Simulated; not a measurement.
Molecular dynamics of C₂H₉NSi₂

input.yaml

```yaml
crystal:
  periodic: [false, false, false]
  atoms:
    - { symbol: C, position_ang: [-1.116084, -1.535839, 0.156055] }
    - { symbol: Si, position_ang: [-0.367144, 0.190335, 0.11051] }
    - { symbol: Si, position_ang: [1.422191, 0.354175, 1.483313] }
    - { symbol: C, position_ang: [0.120984, 0.600131, -1.666425] }
    - { symbol: "N", position_ang: [-0.248562, 1.614453, -2.422192] }
    - { symbol: H, position_ang: [-1.992283, -1.604571, -0.501116] }
    - { symbol: H, position_ang: [-1.438571, -1.80053, 1.171361] }
    - { symbol: H, position_ang: [-0.392909, -2.293353, -0.171793] }
    - { symbol: H, position_ang: [-1.38323, 1.155941, 0.477407] }
    - { symbol: H, position_ang: [1.965371, 1.692412, 1.46649] }
    - { symbol: H, position_ang: [2.464556, -0.560168, 1.078963] }
    - { symbol: H, position_ang: [1.051482, 0.036775, 2.843268] }
    - { symbol: H, position_ang: [0.823981, -0.096498, -2.168694] }
    - { symbol: H, position_ang: [-0.92268, 2.217438, -1.828347] }
basis:
  gaussian: { orbitals: STO-3G }
hamiltonian:
  xc: b3lyp
  dispersion: d4
md:
  timestep: 0.5
  n_steps: 400
  ensemble: nvt_langevin
  temperature: 1000.0
  initial_velocities: maxwell_boltzmann
  seed: 509374
  friction: 0.05
scf:
  lower_state_search: "off"
```

Launched with:

```bash
$ dft run input.yaml --threads 1 --pin off --max-ram 2048MiB --backend cpu --events-out ev --progress --plain --runs-dir out
```

It starts from a relaxed structure.

Output, in part (step lines, the closing report, with atoms numbered from 0):

```
md step     0: t =     0.00 fs  T =   928.6 K  F+E_penalty+E_count = -19238.60643779 eV  E_kin = 1.680380 eV  (13 SCF iters)
[... lines left out ...]
Total energy: -19236.70861625 eV, -706.9360025377 hartree
Atom 0 at    -0.957108    -1.698962     0.517549 Å, force    -1.517483     1.397274    -1.803325 eV/Å
Atom 1 at    -0.485727     0.108759     0.246990 Å, force    -0.859996     0.022204     1.104078 eV/Å
Atom 2 at     1.399749     0.348526     1.582219 Å, force    -1.885629     3.624162    -2.903727 eV/Å
Atom 3 at     0.119183     0.536269    -1.458627 Å, force     0.978775    -0.790690     1.870680 eV/Å
Atom 4 at    -0.014172     1.608773    -2.222233 Å, force     2.894186    -2.630912    -1.322388 eV/Å
Atom 5 at    -1.190214    -2.210356    -0.420836 Å, force     0.064218     0.011525    -0.259531 eV/Å
Atom 6 at    -1.904005    -1.736476     1.097792 Å, force     1.199490    -0.510566     0.572871 eV/Å
Atom 7 at    -0.033246    -2.097800     0.867597 Å, force     0.244056    -1.446971     1.405363 eV/Å
Atom 8 at    -1.586396     0.972830     0.425773 Å, force    -0.881296     0.573363     0.745428 eV/Å
Atom 9 at     1.600905     1.713894     2.079226 Å, force    -0.109797    -0.509840    -0.213604 eV/Å
Atom 10 at     2.289827     0.134159     0.517674 Å, force     1.303448    -0.124113    -0.497354 eV/Å
Atom 11 at     1.723603    -0.489094     2.565686 Å, force     0.379134    -2.526464     2.632829 eV/Å
Atom 12 at     0.982346    -0.162986    -1.381488 Å, force     1.064955     1.068820    -2.384436 eV/Å
Atom 13 at    -0.964304     1.899288    -2.025454 Å, force    -2.874062     1.842208     1.053117 eV/Å
Dipole moment:    -0.235861    -0.247997     0.441519 e Å
```

The steps, from the saved trajectory:

```
time (fs)  T (K)  potential energy less start (eV)
      0.0    929                             0.000
      6.5    432                             0.652
     13.0    589                             1.134
     19.5    926                             0.828
     26.0    635                             1.117
     32.5    954                             1.184
     39.0    789                             1.805
     45.5   1009                             1.210
     52.0    870                             1.231
     58.5    699                             1.624
     65.0    899                             1.501
     71.5    663                             1.249
     78.0    876                             1.113
     84.5    794                             1.076
     91.0    951                             1.165
     97.5    756                             1.249
    104.0    650                             1.534
    110.5    952                             0.892
    117.0    829                             1.173
    123.5    649                             1.709
    130.0   1063                             1.254
    136.5    658                             1.683
    143.0    803                             1.113
    149.5    944                             1.215
    156.0   1048                             1.260
    162.5   1031                             1.380
    169.0    971                             1.813
    175.5    853                             2.109
    182.0   1031                             1.211
    188.5    830                             1.334
    195.0   1149                             1.595
```

All steps were run. A run of 0.2 ps of so small a system gives no equilibrium averages. Limits of this set-up: minimal basis.

The same pairs are bonded in the first frame and the last. Pairs count as bonded within 1.25 times the sum of covalent radii (0.12 Å more for H–H).

Last frame:

```xyz
14
Properties=species:S:1:pos:R:3
C -0.957 -1.699 0.517
Si -0.486 0.109 0.247
Si 1.400 0.348 1.582
C 0.119 0.536 -1.459
N -0.014 1.609 -2.222
H -1.190 -2.210 -0.421
H -1.904 -1.736 1.098
H -0.033 -2.098 0.868
H -1.586 0.973 0.426
H 1.601 1.714 2.079
H 2.290 0.134 0.518
H 1.724 -0.489 2.566
H 0.982 -0.163 -1.381
H -0.964 1.899 -2.026
```

Time of the run: 5.5 min on 1 thread of AMD EPYC 9R45 96-Core Processor (Zen 5), with other jobs on the host, peak memory 0.12 GiB.
